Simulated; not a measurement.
## One elementary step

Start structure (Si4H13O2F, closed shell), relaxed at PBE0-D4/def2-TZVP:

Si1  (-0.543, -0.125, 0.321)
Si2  (1.242, -0.632, 1.759)
Si3  (-2.202, 0.995, 1.546)
Si4  (-1.427, -2.117, -0.530)
O5  (-0.034, 0.773, -0.999)
H6  (2.195, 0.628, -3.491)
O7  (2.230, 0.525, -2.538)
H8  (2.331, 1.820, -1.644)
F9  (2.101, 2.497, -1.001)
H10  (0.730, -1.496, 2.858)
H11  (2.316, -1.362, 1.032)
H12  (1.818, 0.606, 2.351)
H13  (-3.410, 1.249, 0.715)
H14  (-1.693, 2.298, 2.057)
H15  (-2.588, 0.146, 2.707)
H16  (-1.834, -2.977, 0.615)
H17  (-0.409, -2.844, -1.337)
H18  (-2.618, -1.861, -1.385)
H19  (0.463, 1.582, -0.795)
H20  (1.330, 0.294, -2.242)
(Å)

The step: Si₄H₁₀O ([OH][Si]([SiH3])([SiH3])[SiH3]) + H₂O + HF → Si₃H₇OF ([OH][Si]([F])([SiH3])[SiH3]) + SiH₄ + H₂O; bonds formed: Si1–F9, Si2–H8; bonds broken: Si1–Si2, H8–F9. Computed with an electronic-structure code (basis: def2-TZVPP and def2-QZVPP); correlated methods freeze the cores. Extrapolation: Hartree–Fock as exp(−7.88 √X), correlation as X^−2.97. Energies below are by CCSD(T) at an estimated basis limit (MP2 extrapolated from triple and quadruple zeta, plus CCSD(T) − MP2 in triple zeta).

**Question.** What are the electronic barrier and the energy of the step, from the start structure to the end structure? (An estimate is asked for; the value comes from the calculation.)

**Answer.** Computed: Barrier 1.957 eV; step energy -0.928 eV (downhill); reverse barrier, their difference, 2.886 eV. Barrier and step energy count from the start structure, the reverse barrier from the end structure.

The saddle point: One imaginary mode of 857i cm⁻¹.
| pair | start (Å) | saddle (Å) | end (Å) |
| --- | --- | --- | --- |
| Si1–F9 | 3.95 | 2.28 | 1.62 |
| Si2–H8 | 4.33 | 1.71 | 1.48 |
| Si1–Si2 | 2.35 | 2.60 | 4.63 |
| H8–F9 | 0.96 | 1.36 | 4.08 |

Zero-point energy (harmonic, PBE0-D4): ZPE is 3.475 eV at the start and 3.354 eV at the saddle, so the barrier goes from 1.957 to 1.836 eV.

T1 diagnostic: at most 0.016.

Labels in which every atom is bracketed show which atoms are joined, not bond orders.

For scale, one of the runs: CCSD(T)/def2-TZVPP, 443 basis functions, launched by `dft run in.yaml --threads 4 --pin off --events-out ev --progress --plain --max-ram 63488MiB --backend cuda --devices 0, --max-vram 37GiB`. Time: 35 s of wall clock on 4 CPU threads of an AMD EPYC 7R13 and a share of one NVIDIA H100; the host was shared. Peak host memory: 1 GiB.
